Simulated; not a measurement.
Consider the redistribution: `C[Si](F)(Cl)[GeH3]` + `F[SiH]([SiH3])I` → `C[Si](F)(Cl)I` + `F[SiH]([SiH3])[GeH3]`.

Computed with an electronic-structure code on PBE0-D4/def2-TZVP structures; ΔE is electronic, products minus reactants. CBS: MP2 limit from def2 TZ/QZ plus the TZ coupled-cluster correction, frozen cores. DFT in def2-TZVPP. B3LYP here is the variant with VWN-RPA as its local correlation; programs differ in this. HSE06 is defined as in plane-wave codes. Elements past krypton have def2 core potentials. For Ge, I outer-core shells are correlated without core-valence functions, which leaves a few kJ/mol of doubt a bond. Scalar relativity is left out up to krypton.

```tsv
level	ΔE (kcal/mol)	difference from CCSD(T)/CBS
LDA (SPW92)	0.6	-0.2
PBE-D4	0.7	-0.1
revPBE-D4	0.4	-0.4
BLYP-D4	0.9	0.1
r2SCAN-D4	0.6	-0.2
B97M-V	0.0	-0.8
B3LYP-D4	0.9	0.1
r2SCANh-D4	0.6	-0.2
r2SCAN0-D4	0.6	-0.2
HSE06-D4	0.6	-0.2
BHLYP-D4	1.0	0.2
ωB97X-V	0.9	0.1
ωB97M-V	0.8	0.0
B2PLYP	1.0	0.2
PBE-QIDH	0.7	-0.1
PBE	0.9	0.1
revPBE	0.9	0.1
BLYP	1.3	0.5
r2SCAN	0.6	-0.2
B3LYP	1.2	0.4
r2SCANh	0.7	-0.1
r2SCAN0	0.7	-0.1
HSE06	0.8	0.0
BHLYP	1.2	0.4
CAM-B3LYP	1.1	0.3
LC-ωPBE	0.7	-0.1
RPA@PBE/def2-TZVPP	0.8	0.0
HF/def2-SVP	1.5	0.7
MP2/def2-SVP	0.6	-0.2
CCSD/def2-SVP	0.7	-0.1
CCSD(T)/def2-SVP	0.7	-0.1
HF/def2-TZVPP	1.5	0.7
MP2/def2-TZVPP	0.7	-0.1
SCS-MP2/def2-TZVPP	0.9	0.1
CCSD(T)/def2-TZVPP	0.8	0.0
HF/def2-QZVPP	1.5	0.7
MP2/def2-QZVPP	0.7	-0.1
HF/CBS(def2)	1.5	0.7
MP2/CBS(def2)	0.7	-0.1
CCSD/CBS(def2)	0.9	0.1
CCSD(T)/CBS	0.8	0
```

Largest T1 diagnostic among the species: 0.013.

In def2-TZVPP, CCSD(T) changes the Hartree–Fock value by −0.7 kcal/mol (the triples alone add −0.1 kcal/mol) and MP2 changes it by −0.9 kcal/mol. Leaving LDA and LC-ωPBE aside and taking each functional with its dispersion term where it has one, the values spread over 1.0 kcal/mol, from B97M-V to B2PLYP.

CCSD(T)/CBS has its own doubt, a few kJ/mol and more with outer-core shells, so smaller differences from it don't rank the levels.

Wall times of runs on species here (8 to 11 atoms): revPBE-D4/def2-TZVPP single point (4 runs), 1.4 to 2.8 s each; LC-wPBE/def2-TZVPP single point (4 runs), 1.9 to 3.9 s each; B3LYP-D4/def2-TZVPP single point (4 runs), 3.7 to 8.5 s each; CCSD(T)/def2-SVP single point (4 runs), 3.7 to 10 s each; MP2/def2-QZVPP single point (4 runs), 13 to 43 s each; CCSD(T)/def2-TZVPP single point (4 runs), 1.9 to 4.5 min each. They ran on 4 threads of various Arm Neoverse and Intel Xeon processors. The hosts were shared with other jobs. The program was a development build.
